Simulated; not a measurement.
Values are calculated unless marked as measured or tabulated.
Task: Coulomb parameter of the 5f shell of the fermium ion Fm+ in the model configuration [Rn] 5f11 6d1 7s1, as a second difference U = [E(n + 0.5) + E(n - 0.5) - 2 E(n)] / (0.5)^2 with all orbitals relaxed. "Bare": the charge of the atom changes with n. "Screened": the 6d shell takes up the change at fixed total charge, which measures U(5f,5f) + U(6d,6d) - 2 U(5f,6d). Code: a radial shooting solver on a logarithmic mesh with Libxc functionals. Model: scalar-relativistic Kohn-Sham, r2SCAN, spin-unpolarised, spherical densities, finite nucleus; meta-GGA in the generalised Kohn-Sham scheme; Fermi nuclear charge, rms radius 5.89 fm (estimated from 0.836 A^(1/3) + 0.57 fm). Estimate both.

Result: U(bare) = 13.198 eV, U(screened by 6d) = 3.340 eV, against the Slater integral F0(5f,5f) = 23.204 eV with frozen orbitals.

Cost: 5 timed runs behind this needed 0.18 to 0.21 s of wall time each (median 0.2 s), on one thread (processor not recorded).
